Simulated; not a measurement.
Reaction (cleavage of the B–Si bond): `NB(S)[SiH2][SiH3]` + CH₃OH → `COB(N)S` + disilane

Gas-phase electronic energies from the program, PBE0-D4/def2-TZVP geometries. CCSD(T)/CBS adds triple-zeta CCSD(T) − MP2 to the extrapolated MP2 energy (def2 sets, frozen cores). This one scheme is used for every species. DFT in def2-TZVPP. B3LYP here is the variant with VWN-RPA as its local correlation; programs differ in this. Each species was taken in one conformer, which may not be the lowest.

`NB(S)[SiH2][SiH3]`:

```xyz
13

N     1.723    1.413   -0.356
B     0.490    1.103    0.214
S    -0.878    2.287    0.325
Si    0.131   -0.761    0.909
Si   -1.391   -1.861   -0.488
H     1.953    2.311   -0.750
H     2.475    0.748   -0.404
H    -0.289    3.348   -0.259
H    -0.426   -0.744    2.291
H     1.402   -1.547    0.940
H    -1.626   -3.263   -0.046
H    -0.871   -1.893   -1.883
H    -2.694   -1.143   -0.492
```

CH₃OH:

Cartesian coordinates in Å:
```
C -0.299 -0.150 -0.122
O 0.913 0.565 -0.189
H -0.704 -0.190 -1.133
H -1.040 0.340 0.522
H -0.157 -1.180 0.229
H 1.287 0.615 0.693
```

`COB(N)S`:

Cartesian coordinates in Å:
```
C 1.426 0.514 0.713
O 0.372 0.726 -0.188
B -0.660 -0.146 -0.388
N -1.637 0.211 -1.330
S -0.869 -1.755 0.480
H 1.997 -0.386 0.461
H 2.093 1.374 0.650
H 1.064 0.431 1.744
H -2.435 -0.355 -1.550
H -1.579 1.076 -1.837
H 0.227 -1.688 1.247
```

`[SiH3][SiH3]`:

Z-matrix (Å, degrees):
```
Si
Si 1 2.338
H 1 1.488 2 110.3
H 1 1.488 2 110.3 3 120.0
H 1 1.488 2 110.3 3 -120.0
H 2 1.488 1 110.3 3 59.9
H 2 1.488 1 110.3 3 179.9
H 2 1.488 1 110.3 3 -60.1
```

| level | ΔE (kcal/mol) | difference from CCSD(T)/CBS |
| --- | --- | --- |
| PBE-D4 | -23.9 | 3.1 |
| r2SCAN-D4 | -27.5 | -0.5 |
| PBE0-D4 | -25.3 | 1.7 |
| B3LYP-D4 | -27.7 | -0.7 |
| ωB97X-V | -27.9 | -0.9 |
| ωB97M-V | -28.5 | -1.5 |
| B2PLYP | -28.7 | -1.7 |
| PBE | -24.5 | 2.5 |
| r2SCAN | -27.7 | -0.7 |
| PBE0 | -25.9 | 1.1 |
| B3LYP | -28.7 | -1.7 |
| HF/def2-TZVPP | -33.2 | -6.2 |
| MP2/def2-TZVPP | -28.0 | -1.0 |
| SCS-MP2/def2-TZVPP | -28.7 | -1.7 |
| CCSD/def2-TZVPP | -28.4 | -1.4 |
| CCSD(T)/def2-TZVPP | -27.6 | -0.6 |
| HF/def2-QZVPP | -33.4 | -6.4 |
| MP2/def2-QZVPP | -27.8 | -0.8 |
| SCS-MP2/def2-QZVPP | -28.5 | -1.5 |
| HF/CBS(def2) | -33.4 | -6.4 |
| MP2/CBS(def2) | -27.5 | -0.5 |
| CCSD/CBS(def2) | -27.9 | -0.9 |
| CCSD(T)/CBS | -27.0 | 0 |

Largest T1 diagnostic among the species: 0.014.

The D4 term adds +1.0 kcal/mol with B3LYP and +0.6 kcal/mol with PBE0; it sums over pairs of atoms, weighted by their polarisabilities, and B3LYP, whose exchange is more repulsive, gets the larger term. From PBE to PBE0 (25 % exact exchange), in def2-TZVPP and without D4, ΔE moves by −1.4 kcal/mol.

CCSD(T)/CBS has its own doubt, a few kJ/mol and more with outer-core shells, so smaller differences from it don't rank the levels.

Wall-clock times of runs on species here (6 to 13 atoms): PBE-D4/def2-TZVPP single point (4 runs), 1.2 to 2.8 s each on 2 to 4 threads; B3LYP-D4/def2-TZVPP single point (4 runs), 1.6 to 6 s each on 2 to 4 threads; B97M-V/def2-TZVPP single point (3 runs), 4.1 to 9.5 s each on 2 to 4 threads; MP2/def2-QZVPP single point (3 runs), 8.5 to 25 s each on 2 to 4 threads; PBE0-D4/def2-TZVP relaxation (4 runs), 6 s to 3.2 min each on 2 to 4 threads; CCSD(T)/def2-QZVPP single point, 87 s on 2 threads. They ran on Arm Neoverse V1 or Arm Neoverse V2 (where recorded). Some hosts were shared, and the program was a development build.
